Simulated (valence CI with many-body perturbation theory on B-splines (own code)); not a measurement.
Lv⁷⁴⁺: input, log and results

Computed by relativistic CI+MBPT: six valence electrons over a frozen Dirac-Fock core [Kr], a basis of 7 s, 7 p, 8 d, 6 f, 4 g, 1 h functions for each j, with the one-electron correlation potential Σ1 (screened to all orders), the two-electron term Σ2, the three-electron term Σ3, Breit, model QED; selected single and double excitations, second order for the rest, scaled by the run's own slope (own B-spline code, finite nucleus).

Command, and the settings that its task file holds:

```sh
python run_cv.py task.json out
```

```
atom Lv  Z=116  mass_number=293  rms_radius_fm=6.1226
core [Kr]
valence 4d6
avg = 1
basis = M
breit = 1
cap = 60000
capref = 1200
cscale = 1
de = 0.0
dress = 0
eps = 2e-08
extrap = 1
h = 0.27
hh = 1
l2 = 3
lcore = 6
maxit = 60
n2 = 5
natural = 1
nlev = 35
nno = [4, 4, 5, 4, 3, 1]
nroot = 26
nsp = [3, 3, 3, 2, 1, 0]
pt2 = 1
qed = 1
rpa = 1
s1 = 1
s2 = 1
s3 = 1
screen = 1
tol = 2e-05
whole = 1
```

It took 13 min on 1 thread of Intel(R) Xeon(R) Processor @ 2.30GHz, with other jobs on the host.

Log. The first blocks belong to the next ion, which gives the ionisation energy. Fields: 2J, parity (1 odd), roots, reference size, generating configurations, candidates as configurations/state functions, variational space P, stored matrix elements, Davidson steps; e2 is the range of second-order energies in hartree. The first line gives the box (bohr), its intervals, the orbitals and the steps of their self-consistent field. Window is the range of levels sought, series limit the energy at which the first omitted orbital would enter, core excitation an estimate of the first excitation out of the core, left out the lowest levels not solved, and shifts from estimates the range by which levels moved from their first estimate, all in cm⁻¹.

```
rmax 2.0 intervals 55 orbitals 59 references ['4d6', '4d5 4f', '4d4 4f2', '4d5 5s', '4d3 4f3'] scf 4 t 1.1
2J=5 par=0 roots 2 ref 10 generators 3 cand 3466/45082 P 616/5972 nnz 9e+06 it 4
2J=5 par=0 roots 2 ref 10 generators 8 cand 10165/339121 P 1879/24470 nnz 1.2e+08 it 5
   second order: generators 13 cand 13614/457606 e2 -0.00019 -0.00010
reference levels 2432, estimated 29, window 2184926 1/cm; series limit 28308466, core excitation 2731157
2J=8 par=0 roots 4 ref 321 generators 9 cand 17659/1566617 P 570/11984 nnz 3.3e+07 it 5
2J=8 par=0 roots 4 ref 321 generators 12 cand 17243/1557442 P 1474/30898 nnz 1.9e+08 it 6
   second order: generators 14 cand 16339/1538528 e2 -0.00309 -0.00152
2J=4 par=0 roots 4 ref 273 generators 10 cand 17752/1207748 P 677/11972 nnz 3.1e+07 it 5
2J=4 par=0 roots 4 ref 273 generators 13 cand 17242/1198526 P 1768/32214 nnz 1.9e+08 it 7
   second order: generators 14 cand 16151/1178284 e2 -0.00200 -0.00101
2J=0 par=0 roots 3 ref 76 generators 9 cand 16848/276344 P 2314/11997 nnz 2.4e+07 it 5
2J=0 par=0 roots 3 ref 76 generators 13 cand 15056/266922 P 3355/20656 nnz 4.6e+07 it 5
   second order: generators 15 cand 14015/258263 e2 -0.00017 -0.00013
2J=6 par=0 roots 4 ref 300 generators 6 cand 13969/1270748 P 454/11999 nnz 3.4e+07 it 5
2J=6 par=0 roots 4 ref 300 generators 9 cand 16098/1449932 P 1126/30174 nnz 1.9e+08 it 7
   second order: generators 11 cand 16206/1440976 e2 -0.00285 -0.00148
2J=2 par=0 roots 3 ref 168 generators 6 cand 13866/681817 P 764/11995 nnz 3.2e+07 it 5
2J=2 par=0 roots 3 ref 168 generators 9 cand 14909/760377 P 2029/31547 nnz 1.8e+08 it 8
   second order: generators 11 cand 15257/763652 e2 -0.00053 -0.00038
2J=10 par=0 roots 2 ref 272 generators 5 cand 13131/1309432 P 504/11957 nnz 3.6e+07 it 4
2J=10 par=0 roots 2 ref 272 generators 9 cand 15998/1492093 P 1220/29459 nnz 1.9e+08 it 5
   second order: generators 9 cand 15282/1474591 e2 -0.00172 -0.00170
2J=12 par=0 roots 2 ref 232 generators 5 cand 13005/1168855 P 627/11976 nnz 3.5e+07 it 4
2J=12 par=0 roots 2 ref 232 generators 9 cand 15771/1322869 P 1550/29698 nnz 1.9e+08 it 5
   second order: generators 9 cand 14848/1305147 e2 -0.00102 -0.00100
left out: unestimated 3164483, estimated 3035133, shifts from estimates -367 to 921
operators 3.6
```

The Davidson iterations converged.

The last digits are not significant, and no measured levels were compared; by estimate large intervals hold to a few tenths of a per cent, small ones and those within an open d or f shell to about a per cent. Among the levels kept, up to 480 cm⁻¹ of a level comes from second order outside the variational space, and about a tenth of that is noise between levels of different J, which matters for small intervals. The list stops below the first excitations out of the core. Only levels of the ground parity were solved; by the run's estimate the other parity begins above the list, which can be wrong where configurations are misplaced. The start configuration was taken from a lighter ion of the sequence.

| Property | Result |
| --- | --- |
| Valence energy | -1362.325 hartree |
| Ionisation energy | 5792 eV |
| Reference configurations for the orbitals | 4d6, 4d5 4f, 4d4 4f2, 4d5 5s, 4d3 4f3 |
| Radial orbitals | 59 |
| Box radius | 1.991 bohr |
| Largest variational space | 32214 |
| Lowest levels | (4d3/2^4 4d5/2^2) J=4 0.00, (4d3/2^4 4d5/2^2) J=2 5.92, (4d3/2^4 4d5/2^2) J=0 21.07, (4d3/2^3 4d5/2^3) J=3 [a] 179.93, (4d3/2^3 4d5/2^3) J=4 [a] 180.02, (4d3/2^3 4d5/2^3) J=1 [a] 183.63, (4d3/2^3 4d5/2^3) J=5 186.04, (4d3/2^3 4d5/2^3) J=6 186.37, (4d3/2^3 4d5/2^3) J=2 [a] 191.29, (4d3/2^3 4d5/2^3) J=3 [b] 192.59, (4d3/2^3 4d5/2^3) J=0 197.94, (4d3/2^3 4d5/2^3) J=1 [b] 202.97, (4d3/2^3 4d5/2^3) J=4 [b] 203.22, (4d3/2^3 4d5/2^3) J=3 [c] 203.80 eV |

Levels are named by their leading jj configuration (3d3/2^4 stands for four electrons in 3d with j = 3/2), which in mixed levels can hold well under half, so a name can repeat and another be missing. Letters in brackets count levels of one name in rising energy.
